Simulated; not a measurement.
Reactions of C4H6Se (`C=CC(C)=[Se]`).

Gas-phase electronic energies from the program, PBE0-D4/def2-TZVP geometries. CBS: MP2 limit from def2 TZ/QZ plus the TZ coupled-cluster correction, frozen cores. This one scheme is used for every species, atoms too. For atomizations the MP2-based limit and the directly extrapolated one differ by several kJ/mol either way, and by 10 to 25 for some Ge, Se and Sn compounds, so smaller differences from it don't rank the levels. DFT in def2-TZVPP. B3LYP here is the variant with VWN-RPA as its local correlation; programs differ in this. No spin–orbit coupling; open shells (•) take unrestricted orbitals. Spin–orbit coupling would lower the free atoms: a little for C; clearly for Se. def2 core potentials past Kr. Bonds to Se, Ta are less sure, by a few kJ/mol each and by 10 to 20 or more in all where they break to atoms, as the def2 sets lack core-valence functions. Scalar relativity is left out up to krypton. Each species was taken in one conformer, which may not be the lowest.

| reaction | B3LYP-D4 (eV) | CCSD(T)/CBS(def2) (eV) |
| --- | --- | --- |
| `C=CC(C)=[Se]` + H₂ → `C=CC=[Se]` + CH₄ | -0.44 | -0.42 |
| `C=CC(C)=[Se]` + `[NH2][Ta]([OH])([F])=[S]` → `C[O][Ta]([NH2])([F])=[S]` + `C=CC=[Se]` | 0.67 | 0.74 |
| `C=CC(C)=[Se]` → 4 C• + 6 H• + Se• | 45.96 | 45.88 |
| `C=CC(C)=[Se]` + H₂Se → `C=CC(=[Se])[SeH]` + CH₄ | -0.11 | -0.04 |
| `C=CC(C)=[Se]` → `C=CC=[Se]` + `[CH2]` (triplet) | 4.72 | 4.80 |
| `C=CC(C)=[Se]` + H–F → `CC(F)=[Se]` + `C=C` | 0.48 | 0.62 |
| `C=CC(C)=[Se]` + NH₃ → `CC(N)=[Se]` + `C=C` | -0.22 | -0.10 |
| `C=CC(C)=[Se]` + `OBO` → `C=COBO` + `CC=[Se]` | 0.82 | 0.86 |
| `C=CC(C)=[Se]` + `CB[SiH2]O` → `CB[SiH2]OC` + `C=CC=[Se]` | 0.77 | 0.85 |
| `C=CC(C)=[Se]` + `O[SiH2][SiH3]` → `C=CO[SiH2][SiH3]` + `CC=[Se]` | 0.66 | 0.74 |

Largest T1 diagnostic: 0.020, for `[NH2][Ta]([OH])([F])=[S]`.

Wall-clock times of runs on species here (2 to 14 atoms): PBE0-D4/def2-TZVPP single point (21 runs), 0.05 to 6.5 s each on 2 to 4 threads, plus one NVIDIA H100 GPU for one of the runs; PBE0-D4/def2-TZVP vibrational analysis (20 runs), 0.15 s to 5 min each on 2 to 4 threads, plus one NVIDIA H100 GPU for one of the runs. They ran on various AMD EPYC, Arm Neoverse and Intel Xeon processors (where recorded). Some hosts and some GPUs were shared, and the program was a development build.
